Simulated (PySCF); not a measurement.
Removing an electron from In(CNMe)Cl3

Compound: In(CNMe)Cl3, C2H3Cl3InN.
Cartesian coordinates in Å at the PBE0-D3(BJ)/def2-SVP level; atoms count from 1:
```xyz
10
C2H3Cl3InN angstrom
In     0.199    0.037   -2.542
C      0.100    0.007   -0.195
N     -0.005   -0.018    0.957
C     -0.148   -0.051    2.358
H     -1.216   -0.088    2.613
H      0.301    0.853    2.792
H      0.356   -0.943    2.755
Cl     2.519    0.065   -2.894
Cl    -1.001    2.015   -2.917
Cl    -0.981   -1.954   -2.924
```

Level: wB97X-D/def2-SVPD (PySCF). Frontier orbitals with their largest atomic shares (Löwdin; up to four atoms above 4 %):

| orbital | ε (eV) | main atoms |
| --- | --- | --- |
| HOMO−3 | -10.61 | Cl9 40 %, Cl10 32 %, Cl8 21 %, In1 7 % |
| HOMO−2 | -10.52 | Cl10 38 %, Cl9 31 %, Cl8 24 %, In1 7 % |
| HOMO−1 | -10.51 | Cl8 44 %, Cl9 27 %, Cl10 23 %, In1 6 % |
| HOMO | -10.40 | ? |
| LUMO | -0.01 | In1 36 %, Cl10 19 %, Cl9 18 %, Cl8 18 % |
| LUMO+1 | 0.09 | C2 44 %, N3 30 %, In1 9 %, C4 4 % |
| LUMO+2 | 0.10 | C2 43 %, N3 29 %, In1 9 % |

Task: What vertical ionisation energy does ΔSCF give, and how far is −ε(HOMO) from it?

Result: ΔSCF: 10.76 eV (1038 kJ/mol; threshold wavelength 115 nm); ⟨S²⟩ of the doublet left behind is 0.756, against 0.75 for a pure doublet. −ε(HOMO) is 10.40 eV, 0.36 eV below it. For the exact functional −ε(HOMO) would equal the first vertical ionisation energy; wB97X-D (range-separated hybrid) falls short of its own ΔSCF value by 3 %.

Task: On which atoms does the HOMO lie?

Result: Cl9 (chlorine bonded to In) 43 %, Cl10 (chlorine bonded to In) 39 %, Cl8 (chlorine bonded to In) 17 %. The HOMO−1 lies 0.11 eV lower.

Task: And the vertical electron affinity, the fundamental gap, Mulliken's electronegativity and the hardness (with the factor ½)?

Result: EA = -0.04 eV by ΔSCF (−ε(LUMO) = 0.01 eV); a negative value means that the added electron isn't bound at this geometry and level, and the number then depends on the basis. IE − EA = 10.80 eV against an orbital gap of 10.39 eV; (IE + EA)/2 = 5.36 eV; (IE − EA)/2 = 5.40 eV.

Task: What total energies stand behind the ΔSCF value?

Result: E(N) = -1703.13518 Eh and E(N − 1) = -1702.73966 Eh at the same geometry, 0.39552 Eh apart. With one more electron, E(N + 1) = -1703.13353 Eh.

Task: The lowest singlet excitation (vertical TDDFT, same level) lies at 5.80 eV. How far is it below IE − EA?

Result: IE − EA = 10.80 eV, so by 5.00 eV.

Task: How many of the 10 lowest singlet excitations (vertical TDDFT, same level) lie below the ionisation energy?

Result: All 10; they run from 5.80 to 6.96 eV.

Task: What kinetic energy would electrons from this vertical process carry with Lyman-α light (10.199 eV)?

Result: The photon is 0.56 eV short of the vertical value.

Isolated species at its PBE0-D3(BJ)/def2-SVP geometry, gas phase. Atoms past krypton carry effective core potentials; spin–orbit coupling is left out.

The pairwise dispersion term of wB97X-D wasn't added to the energies; at a given geometry it leaves orbitals and properties as they are.

Time and hardware: the TDDFT wB97X-D/def2-SVPD run behind this (10 atoms in its input) took 2.6 min on one thread of AMD EPYC 9B45, with a peak memory of 1.2 GiB. The host was shared with other jobs.
